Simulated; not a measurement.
C7H4O5W⁻, that is W(C2H4)(CO)5 with one electron more. Charge -1, multiplicity 2. Geometry r2SCAN-D4/def2-SVP, that of the neutral singlet; atoms count from 1.

```xyz
17

W     0.125   -0.283    0.441
C    -0.284    0.394   -1.874
C    -0.558    1.502   -1.086
H     0.671    0.311   -2.401
H    -1.096   -0.236   -2.248
H    -1.590    1.759   -0.830
H     0.177    2.306   -0.983
C     0.595   -1.341    2.094
O     0.864   -1.946    3.039
C    -1.849   -0.868    0.570
O    -2.951   -1.193    0.640
C     2.078    0.352    0.235
O     3.167    0.708    0.118
C    -0.260    1.306    1.709
O    -0.468    2.175    2.433
C     0.565   -1.992   -0.639
O     0.815   -2.954   -1.217
```

In the def2 sets W takes a core potential; there is no spin–orbit coupling. Single mean-field runs in def2-TZVP are fitted with def2-universal-jkfit. The highest occupied level of the charge -1 doublet lies above zero (up to 1.25 eV). By energy differences its removal costs 0.30 eV (vertical, to the charge 0 singlet, at PBE0-D4/def2-TZVP); self-interaction error and the lack of diffuse functions both raise the level.

Question: Estimate the Mulliken populations from the PBE0/def2-TZVP orbitals of the program.

Answer: 
| atom | charge (e) | spin (α − β) | d electrons |
| --- | --- | --- | --- |
| W1 | -0.31 | 0.15 | 4.74 |
| C2 | -0.34 | 0.07 | – |
| C3 | -0.30 | 0.19 | – |
| H4 | 0.14 | -0.01 | – |
| H5 | 0.14 | -0.01 | – |
| H6 | 0.12 | 0.00 | – |
| H7 | 0.12 | 0.00 | – |
| C8 | 0.11 | 0.09 | – |
| O9 | -0.21 | 0.05 | – |
| C10 | -0.01 | 0.16 | – |
| O11 | -0.20 | 0.07 | – |
| C12 | -0.01 | 0.16 | – |
| O13 | -0.20 | 0.07 | – |
| C14 | 0.15 | 0.02 | – |
| O15 | -0.17 | 0.01 | – |
| C16 | 0.14 | -0.02 | – |
| O17 | -0.16 | 0.00 | – |
Mulliken values and Mayer orders depend strongly on the basis.

Question: Where does the spin sit?

Answer: Summed by element: W 0.15, C 0.67, H -0.01, O 0.19, of 1 unpaired in all. Largest on single atoms: C3 0.19, C10 0.16, C12 0.16.

Question: And the Mayer bond orders between bonded heavy atoms (over 0.3)?

Answer: W1–C2 0.55 (2.45 Å); W1–C3 0.39 (2.45 Å); W1–C8 1.28 (2.02 Å); W1–C10 1.15 (2.06 Å); W1–C12 1.15 (2.06 Å); W1–C14 0.95 (2.07 Å); W1–C16 0.95 (2.07 Å); C2–C3 1.33 (1.39 Å); C8–O9 2.12 (1.15 Å); C10–O11 2.12 (1.15 Å); C12–O13 2.12 (1.15 Å); C14–O15 2.19 (1.15 Å); C16–O17 2.20 (1.15 Å).
